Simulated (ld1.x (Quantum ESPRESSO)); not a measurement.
## ytterbium (Yb): TM pseudisation with PBE, scalar-relativistic reference atom.

The input file (ld1.x (Quantum ESPRESSO) 7.5):

```
&input
   title='Yb', zed=70., rel=1, dft='PBE', iswitch=3,
   config='[Xe] 4f14 5d0 5f-2 6s2 6p0',
   nld=4, rlderiv=3.30, eminld=-6.0, emaxld=5.0, deld=0.02
 /
 &inputp
   pseudotype=2, tm=.true., lloc=0,
   nlcc=.true., new_core_ps=.true.,
   file_pseudopw='Yb.UPF', file_wfcaegen='ae.wfc', file_wfcncgen='nc.wfc', file_beta='beta', file_chi='chi'
 /
4
5P  2  1   6.00   0.00  2.40  2.40  0.0
5D  3  2   0.00   0.00  3.05  3.05  0.0
5F  4  3  -2.00   0.05  2.30  2.30  0.0
5S  1  0   2.00   0.00  1.25  1.25  0.0
 &test
   configts(1)='5s2 5p6 5d0 6s2 6p0'
 /
```

Command:

```bash
ld1.x < Yb.in > Yb.out
```

The program printed (shortened: banner, matrices, multipoles, cross overlaps and the repeated all-electron block are left out):

```
Program LD1 v.7.5
     --------------------------- All-electron run ----------------------------

     Yb
     scalar relativistic calculation

     atomic number is 70.00
     dft =PBE   lsd =0 sic =0 latt =0  beta=0.20 tr2=1.0E-14
     Exchange-correlation= PBE
                           (   1   4   3   4   0   0   0)
     mesh =1269 r(mesh) =  99.63413 a.u. xmin = -7.00 dx = 0.01250
     1 Ry =  13.60569312 eV, c = 137.03599908

     n l     nl                  e(Ry)          e(Ha)          e(eV)
     1 0     1S 1( 2.00)     -4501.4844     -2250.7422    -61245.8154
     2 0     2S 1( 2.00)      -762.6556      -381.3278    -10376.4579
     2 1     2P 1( 6.00)      -672.0889      -336.0445     -9144.2359
     3 0     3S 1( 2.00)      -171.9014       -85.9507     -2338.8370
     3 1     3P 1( 6.00)      -144.6057       -72.3028     -1967.4603
     4 0     4S 1( 2.00)       -33.8182       -16.9091      -460.1197
     4 1     4P 1( 6.00)       -24.8609       -12.4305      -338.2503
     3 2     3D 1(10.00)      -111.3992       -55.6996     -1515.6638
     5 0     5S 1( 2.00)        -4.0368        -2.0184       -54.9231
     5 1     5P 1( 6.00)        -2.0154        -1.0077       -27.4211
     4 2     4D 1(10.00)       -13.0777        -6.5388      -177.9311
     4 3     4F 1(14.00)        -0.2214        -0.1107        -3.0118
     5 2     5D 1( 0.00)        -0.0489        -0.0245        -0.6658
     6 0     6S 1( 2.00)        -0.2880        -0.1440        -3.9184
     6 1     6P 1( 0.00)        -0.0813        -0.0406        -1.1057

     final scf error:  2.3E-15 reached in  38 iterations

     Etot =  -28119.618122 Ry,  -14059.809061 Ha, -382586.894903 eV

     Ekin =   30648.268580 Ry,   15324.134290 Ha,  416990.937056 eV
     Encl =  -69224.606105 Ry,  -34612.303052 Ha, -941848.747218 eV
     Eh   =   11042.278697 Ry,    5521.139348 Ha,  150237.855324 eV
     Exc  =    -585.559294 Ry,    -292.779647 Ha,   -7966.940066 eV

     normalization and overlap integrals

     s(1S/1S) =  1.000000  <r> =   0.0197  <r2> =    0.0005  r(max) =   0.0123
     s(2S/2S) =  1.000000  <r> =   0.0833  <r2> =    0.0082  r(max) =   0.0708
     s(2P/2P) =  1.000000  <r> =   0.0741  <r2> =    0.0067  r(max) =   0.0572
     s(3S/3S) =  1.000000  <r> =   0.2167  <r2> =    0.0537  r(max) =   0.1997
     s(3P/3P) =  1.000000  <r> =   0.2162  <r2> =    0.0542  r(max) =   0.1972
     s(4S/4S) =  1.000000  <r> =   0.4879  <r2> =    0.2688  r(max) =   0.4557
     s(4P/4P) =  1.000000  <r> =   0.5182  <r2> =    0.3057  r(max) =   0.4790
     s(3D/3D) =  1.000000  <r> =   0.1961  <r2> =    0.0451  r(max) =   0.1595
     s(5S/5S) =  1.000000  <r> =   1.2082  <r2> =    1.6466  r(max) =   1.0661
     s(5P/5P) =  1.000000  <r> =   1.4508  <r2> =    2.4071  r(max) =   1.2386
     s(4D/4D) =  1.000000  <r> =   0.5600  <r2> =    0.3644  r(max) =   0.4912
     s(4F/4F) =  1.000001  <r> =   0.7913  <r2> =    0.8865  r(max) =   0.4851
     s(5D/5D) =  1.000000  <r> =   3.9147  <r2> =   20.6167  r(max) =   2.1202
     s(6S/6S) =  1.000000  <r> =   3.9257  <r2> =   17.6385  r(max) =   3.2838
     s(6P/6P) =  1.000000  <r> =   5.8547  <r2> =   39.8916  r(max) =   4.6600

     ------------------------ End of All-electron run ------------------------

     --------------------- Generating NC pseudopotential ---------------------

      Generating local pot.: lloc=0, matching radius rcloc =   1.2500

      Computing core charge for nlcc:

       r > 0.98 : true rho core
      Core charge pseudized with two Bessel functions
      Integrated core pseudo-charge :  27.12

      Wfc   5P  rcut= 2.402  Using Troullier-Martins method

      Wfc   5D  rcut= 3.085  Using Troullier-Martins method

      Wfc   5F  rcut= 2.285  Using Troullier-Martins method

     ------------------- End of pseudopotential generation -------------------

     Computing logarithmic derivative in   3.30446
     Computing logarithmic derivative in   3.30446
     Computing the partial wave expansion
       no projector for channel:   0
     R is outside the sphere for l=    1 j= 0.00
     R is outside the sphere for l=    2 j= 0.00
     R is outside the sphere for l=    3 j= 0.00

     ---------------------- Testing the pseudopotential ----------------------

     Yb
     scalar relativistic calculation

     atomic number is 70.00   valence charge is 10.00
     dft =PBE   lsd =0 sic =0 latt =0  beta=0.20 tr2=1.0E-14
     mesh =1269 r(mesh) =  99.63413 xmin = -7.00 dx = 0.01250

     n l     nl             e AE (Ry)        e PS (Ry)    De AE-PS (Ry)
     1 0     5S   1( 2.00)       -4.03678       -4.03683        0.00005
     2 1     5P   1( 6.00)       -2.01541       -2.01541        0.00000
     3 2     5D   1( 0.00)       -0.04894       -0.04894       -0.00000
     2 0     6S   1( 2.00)       -0.28800       -0.29085        0.00285
     3 1     6P   1( 0.00)       -0.08127       -0.08245        0.00118

     eps = 2.4E-15  iter = 12

     Etot =  -28119.618122 Ry,  -14059.809061 Ha, -382586.894903 eV
     Etotps =  -145.945243 Ry,     -72.972621 Ha,   -1985.686188 eV

     Ekin =      21.592160 Ry,      10.796080 Ha,     293.776309 eV
     Encl =    -131.327009 Ry,     -65.663505 Ha,   -1786.794989 eV
     Ehrt =      52.161255 Ry,      26.080628 Ha,     709.690029 eV
     Ecxc =     -88.899951 Ry,     -44.449976 Ha,   -1209.545458 eV
     (Ecc =     -74.436127 Ry,     -37.218063 Ha,   -1012.755098 eV)
     Epseu=       0.528302 Ry,       0.264151 Ha,       7.187920 eV

     ---------------------- End of pseudopotential test ----------------------
```

Note: ghost state, extra bound levels that the all-electron valence spectrum of the same l lacks: f at -3.8 eV. A true bound ghost makes a file unfit for plane-wave use. ld1.x takes every shell without a wave as core, so the model core holds the 6s electrons as well and exchange and correlation see them twice. This cancels in the reference configuration, but the file is broken for other ones, and its errors say nothing about a proper core correction.

Generation and configuration tests took about 2.9 s on one core of a shared server CPU.

Transferability test of the new file with ld1.x, input:

```
&input
   title='Yb', zed=70., rel=1, dft='PBE', iswitch=2,
   config='[Xe] 4f14 5d0 5f-2 6s2 6p0'
 /
 &test
   file_pseudo='Yb.UPF', nconf=8,
   configts(1)='5s2 5p6 5d0 6s2 6p0',
   configts(2)='5s2 5p6 5d0 6s1 6p0',
   configts(3)='5s2 5p6 5d0 6s0 6p0',
   configts(4)='5s2 5p6 5d0 6s1.5 6p0',
   configts(5)='5s2 5p6 5d0 6s0 6p1',
   configts(6)='5s2 5p5 5d0 6s2 6p0',
   configts(7)='5s2 5p6 5d1 6s1 6p0',
   configts(8)='5s2 5p6 5d0.5 6s1.5 6p0'
 /
```

```bash
ld1.x < Yb.test.in > Yb.test.out
```

Pseudopotential blocks of its output, shortened (energy terms left out; the distinct warnings before each block abridged to one line each):

```
     ---------------------- Testing the pseudopotential ----------------------

     n l     nl             e AE (Ry)        e PS (Ry)    De AE-PS (Ry)
     1 0     5S   1( 2.00)       -4.03678       -4.03683        0.00005
     2 1     5P   1( 6.00)       -2.01541       -2.01541        0.00000
     3 2     5D   1( 0.00)       -0.04894       -0.04894       -0.00000
     2 0     6S   1( 2.00)       -0.28800       -0.29085        0.00285
     3 1     6P   1( 0.00)       -0.08127       -0.08245        0.00118

     eps = 2.3E-15  iter = 12

     Etot =  -28119.618122 Ry,  -14059.809061 Ha, -382586.894904 eV
     Etotps =  -145.945243 Ry,     -72.972621 Ha,   -1985.686188 eV

     ---------------------- End of pseudopotential test ----------------------

          ---------------------- Testing the pseudopotential ----------------------

     n l     nl             e AE (Ry)        e PS (Ry)    De AE-PS (Ry)
     1 0     5S   1( 2.00)       -4.53711       -4.56373        0.02662  !
     2 1     5P   1( 6.00)       -2.51482       -2.53831        0.02350  !
     3 2     5D   1( 0.00)       -0.47471       -0.49619        0.02149  !
     2 0     6S   1( 1.00)       -0.68165       -0.71109        0.02943  !
     3 1     6P   1( 0.00)       -0.40642       -0.43671        0.03029  !

     eps = 7.1E-15  iter = 13

     Etot =  -28119.138079 Ry,  -14059.569039 Ha, -382580.363581 eV
     Etotps =  -145.449712 Ry,     -72.724856 Ha,   -1978.944151 eV
     dEtot_ae =       0.480043 Ry
     dEtot_ps =       0.495531 Ry,   Delta E=      -0.015487 Ry

     ---------------------- End of pseudopotential test ----------------------

          ---------------------- Testing the pseudopotential ----------------------

     n l     nl             e AE (Ry)        e PS (Ry)    De AE-PS (Ry)
     1 0     5S   1( 2.00)       -5.12455       -5.18045        0.05590  !
     2 1     5P   1( 6.00)       -3.09810       -3.14766        0.04955  !
     3 2     5D   1( 0.00)       -0.98342       -1.02872        0.04530  !
     2 0     6S   1( 0.00)       -1.12126       -1.18522        0.06396  !
     3 1     6P   1( 0.00)       -0.76823       -0.85252        0.08429  !

     eps = 7.3E-16  iter =  7

     Etot =  -28118.238053 Ry,  -14059.119027 Ha, -382568.118113 eV
     Etotps =  -144.505242 Ry,     -72.252621 Ha,   -1966.093984 eV
     dEtot_ae =       1.380069 Ry
     dEtot_ps =       1.440000 Ry,   Delta E=      -0.059932 Ry

     ---------------------- End of pseudopotential test ----------------------

          ---------------------- Testing the pseudopotential ----------------------

     n l     nl             e AE (Ry)        e PS (Ry)    De AE-PS (Ry)
     1 0     5S   1( 2.00)       -4.27474       -4.28732        0.01258  !
     2 1     5P   1( 6.00)       -2.25320       -2.26429        0.01109  !
     3 2     5D   1( 0.00)       -0.24924       -0.25926        0.01002  !
     2 0     6S   1( 1.50)       -0.47802       -0.49282        0.01480  !
     3 1     6P   1( 0.00)       -0.23627       -0.24996        0.01369  !

     eps = 3.3E-16  iter = 14

     Etot =  -28119.427341 Ry,  -14059.713670 Ha, -382584.299194 eV
     Etotps =  -145.750081 Ry,     -72.875040 Ha,   -1983.030868 eV
     dEtot_ae =       0.190781 Ry
     dEtot_ps =       0.195162 Ry,   Delta E=      -0.004381 Ry

     ---------------------- End of pseudopotential test ----------------------

          ---------------------- Testing the pseudopotential ----------------------

     n l     nl             e AE (Ry)        e PS (Ry)    De AE-PS (Ry)
     1 0     5S   1( 2.00)       -4.65066       -4.67777        0.02711  !
     2 1     5P   1( 6.00)       -2.62632       -2.64914        0.02283  !
     3 2     5D   1( 0.00)       -0.55669       -0.57377        0.01708  !
     2 0     6S   1( 0.00)       -0.74517       -0.76896        0.02379  !
     3 1     6P   1( 1.00)       -0.46383       -0.48219        0.01836  !

     eps = 4.7E-15  iter =  9

     Etot =  -28118.859649 Ry,  -14059.429825 Ha, -382576.575353 eV
     Etotps =  -145.169048 Ry,     -72.584524 Ha,   -1975.125525 eV
     dEtot_ae =       0.758473 Ry
     dEtot_ps =       0.776194 Ry,   Delta E=      -0.017721 Ry

     ---------------------- End of pseudopotential test ----------------------

          Warning: n=2, l=1 expected 0 nodes, found 1
     ---------------------- Testing the pseudopotential ----------------------

     n l     nl             e AE (Ry)        e PS (Ry)    De AE-PS (Ry)
     1 0     5S   1( 2.00)       -4.92390       -5.02807        0.10418  !
     2 1     5P   1( 5.00)       -2.86278       -2.94870        0.08592  !
     3 2     5D   1( 0.00)       -0.67359       -0.70232        0.02873  !
     2 0     6S   1( 2.00)       -0.80129       -0.82571        0.02442  !
     3 1     6P   1( 0.00)       -0.47919       -0.50022        0.02102  !

     eps = 6.8E-16  iter = 12

     Etot =  -28117.193437 Ry,  -14058.596719 Ha, -382553.905384 eV
     Etotps =  -143.473460 Ry,     -71.736730 Ha,   -1952.055865 eV
     dEtot_ae =       2.424685 Ry
     dEtot_ps =       2.471783 Ry,   Delta E=      -0.047098 Ry

     ---------------------- End of pseudopotential test ----------------------

          ---------------------- Testing the pseudopotential ----------------------

     n l     nl             e AE (Ry)        e PS (Ry)    De AE-PS (Ry)
     1 0     5S   1( 2.00)       -4.01598       -4.01083       -0.00515  !
     2 1     5P   1( 6.00)       -1.99837       -1.99390       -0.00446
     3 2     5D   1( 1.00)       -0.05280       -0.05259       -0.00022
     2 0     6S   1( 1.00)       -0.29286       -0.29798        0.00512  !
     3 1     6P   1( 0.00)       -0.09301       -0.09427        0.00127

     eps = 6.2E-15  iter = 21

     Etot =  -28119.378628 Ry,  -14059.689314 Ha, -382583.636425 eV
     Etotps =  -145.701429 Ry,     -72.850715 Ha,   -1982.368934 eV
     dEtot_ae =       0.239494 Ry
     dEtot_ps =       0.243814 Ry,   Delta E=      -0.004320 Ry

     ---------------------- End of pseudopotential test ----------------------

          ---------------------- Testing the pseudopotential ----------------------

     n l     nl             e AE (Ry)        e PS (Ry)    De AE-PS (Ry)
     1 0     5S   1( 2.00)       -4.02288       -4.02039       -0.00249
     2 1     5P   1( 6.00)       -2.00351       -2.00139       -0.00212
     3 2     5D   1( 0.50)       -0.04912       -0.04910       -0.00001
     2 0     6S   1( 1.50)       -0.28889       -0.29299        0.00410
     3 1     6P   1( 0.00)       -0.08650       -0.08770        0.00121

     eps = 4.5E-15  iter = 16

     Etot =  -28119.498494 Ry,  -14059.749247 Ha, -382585.267282 eV
     Etotps =  -145.823762 Ry,     -72.911881 Ha,   -1984.033359 eV
     dEtot_ae =       0.119628 Ry
     dEtot_ps =       0.121481 Ry,   Delta E=      -0.001853 Ry

     ---------------------- End of pseudopotential test ----------------------
```
